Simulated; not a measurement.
```xyz
14

Si    1.133   -0.592    1.433
C    -0.566    0.081    0.989
C    -0.643    0.892   -0.310
Si   -0.313   -0.069   -1.893
H     1.557   -1.669    0.499
H     1.107   -1.151    2.811
H     2.146    0.499    1.377
H    -1.262   -0.765    0.955
H    -0.891    0.699    1.835
H     0.058    1.734   -0.279
H    -1.638    1.339   -0.415
H    -0.634    0.782   -3.072
H    -1.165   -1.289   -1.938
H     1.110   -0.489   -1.993
```

Charge 0, multiplicity 1.

List the ωB97M-V/def2-TZVPP orbital energies in eV. (Best estimate.)

Computed: Occupied: -1806.69, -1806.69, -281.44, -281.43, -147.80, -147.79, -101.91, -101.91, -101.90, -101.90, -101.89, -101.89, -24.18, -20.43, -17.59, -16.99, -14.88, -14.58, -13.25, -12.12, -11.85, -11.63, -11.59, -11.19, -10.59. Lowest empty: 1.90, 2.39, 2.92, 2.99, 3.23, 3.23, 3.36, 3.74.

Wall time of a run on this molecule: wB97M-V/def2-TZVPP single point, 9 s. It ran on one NVIDIA H100 GPU, with 2 threads of AMD EPYC 7R13. Shared host and GPU; development build.
